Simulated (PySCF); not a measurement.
C6H5CuO, neutral, multiplicity 1. Atoms are numbered in the order given.

```xyz
13

Cu     0.0000     0.0000     0.3853
C      0.7131    -0.9815    -1.4504
C      1.1538     0.3749    -1.4504
C      0.0000     1.2132    -1.4504
C     -1.1538     0.3749    -1.4504
C     -0.7131    -0.9815    -1.4504
H      1.3539    -1.8634    -1.4691
H      2.1906     0.7118    -1.4691
H      0.0000     2.3034    -1.4691
H     -2.1906     0.7118    -1.4691
H     -1.3539    -1.8634    -1.4691
O      0.0000     0.0000     3.3210
C      0.0000     0.0000     2.1862
```

The structure is a stationary point at ωB97X-D3(BJ)/def2-SVP. The multiplicity is an assumed one; other spin states were not compared. The isomer is the one that the SMILES or the coordinates give; other isomers of the formula were not compared.

Calculation: ωB97X-D3(BJ)/def2-SVP (PySCF).

Frequencies are harmonic and unscaled.

Modes within 1.5 cm⁻¹ of each other (mostly degenerate sets) share a row, with their intensities summed.

```tsv
mode	ν (cm⁻¹)	IR (km/mol)	moving atoms (share of kinetic energy)
1–2	63	0.8	Cu 39 %, O 36 %, C 20 %
3–4	237	0.4	C 69 %, Cu 16 %, H 15 %
5	280	27.4	C 61 %, O 17 %, Cu 15 %
6–7	381	5.5	C 81 %, O 14 %
8	481	8.7	Cu 44 %, O 32 %, C 23 %
9–10	638	0.0	C 82 %, H 18 %
11	800	128.7	H 90 %, C 10 %
12–13	806	0.9	H 78 %, C 22 %
14–15	859	0.0	C 83 %, H 17 %
16–17	916	0.0	H 79 %, C 21 %
18–19	1029	43.4	H 71 %, C 29 %
20–21	1067	0.0	H 82 %, C 18 %
22	1159	0.1	C 90 %, H 10 %
23	1282	0.0	H 77 %, C 23 %
24–25	1422	0.0	C 89 %, H 11 %
26–27	1487	0.2	C 70 %, H 30 %
28	2251	913.2	C 59 %, O 41 %
29–30	3253	0.0	H 92 %, C 8 %
31–32	3269	8.0	H 91 %, C 9 %
33	3281	2.8	H 90 %, C 10 %
```
